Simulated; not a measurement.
Computed order of ionisation of tin. At each step one electron was removed from each of the four highest sub-shells of the ion before, moves of one valence electron (up to charge 6) and the configuration listed by NIST were tried, and the lowest configuration was kept. Code: a radial shooting solver on a logarithmic mesh with Libxc functionals. Model: scalar-relativistic Kohn-Sham, PBEsol, spin-polarised, spherical densities, finite nucleus; Fermi nuclear charge, rms radius of each element as measured or else 0.836 A^(1/3) + 0.57 fm. Open shells are filled with parallel spins first.

| species | lowest configuration found | NIST configuration | margin to the next tried (eV) | IE (eV) | NIST IE (eV) | kind |
|---|---|---|---|---|---|---|
| Sn | [Kr] 4d10 5s2 5p2 | same | 5.049 | 7.339 | 7.344 | exp. |
| Sn+ | [Kr] 4d10 5s2 5p1 | same | 6.042 | 14.192 | 14.633 | exp. |
| Sn2+ | [Kr] 4d10 5s2 | same | 7.384 | 30.682 | 30.506 | exp. |
| Sn3+ | [Kr] 4d10 5s1 | same | 9.294 | 41.376 | 40.74 | exp. |
| Sn4+ | [Kr] 4d10 | same | 22.171 | 76.776 | 77.03 | exp. |
| Sn5+ | [Kr] 4d9 | same | 27.020 | 95.683 | 94 | theory |
| Sn6+ | [Kr] 4d8 | same | 31.997 | 115.48 | 113 | theory |
| Sn7+ | [Kr] 4d7 | same | 67.353 | 136.06 | 135 | theory |
| Sn8+ | [Kr] 4d6 | same | 68.355 | 157.33 | 156 | theory |
| Sn9+ | [Kr] 4d5 | same | 69.338 | 185.72 | 184 | theory |
| Sn10+ | [Kr] 4d4 | same | 63.763 | 209.17 | 208 | theory |
| Sn11+ | [Kr] 4d3 | same | 65.649 | 233.28 | 232 | theory |
| Sn12+ | [Kr] 4d2 | same | 67.637 | 257.98 | 258 | theory |
| Sn13+ | [Kr] 4d1 | same | 69.751 | 283.22 | 282 | theory |

Reference values: NIST Atomic Spectra Database (exp. = measured, semi-emp. = semi-empirical, theory = theoretical value adopted there). Open shells are spherical and high-spin; term and fine-structure splittings are not resolved. Spin-orbit splitting is averaged out at the scalar-relativistic level.

Timing: 15 timed runs behind this took 0.14 to 3.4 s of wall time each (median 0.16 s), on one thread (processor not recorded).
